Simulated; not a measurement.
Mt, configuration [Rn] 5f14 6d7 7s2 (a chosen configuration; the ground configuration is not known). Calculated with a radial shooting solver on a logarithmic mesh with Libxc functionals: Dirac Kohn-Sham, LDA (Slater exchange, Perdew-Wang correlation), spin-unpolarised, spherical densities, point nucleus; open shells fill j = l - 1/2 first.

Spin-orbit splittings of the eigenvalues, e(l+1/2) - e(l-1/2), with zeta = 2 splitting/(2l+1) and mean radii in bohr:

shell  occ.  splitting (eV)  zeta (eV)  <r> j=l-1/2  <r> j=l+1/2
2p        6            9327       6218      0.03316      0.04606
3p        6            2242       1495       0.1038       0.1268
3d       10           394.5      157.8       0.1082       0.1145
4p        6           631.8      421.2       0.2363       0.2788
4d       10           104.4      41.77       0.2705       0.2820
4f       14           30.37      8.676       0.2616       0.2670
5p        6           177.5      118.3       0.4877       0.5732
5d       10           25.34      10.13       0.6109       0.6375
5f       14           4.918      1.405       0.7688       0.7885
6p        6           33.73      22.49        1.080        1.331
6d        7           2.191     0.8762        1.899        2.089
7p        0           1.797      1.198        3.606        5.154

Cost: the run behind this took 0.21 s on one thread (processor not recorded).
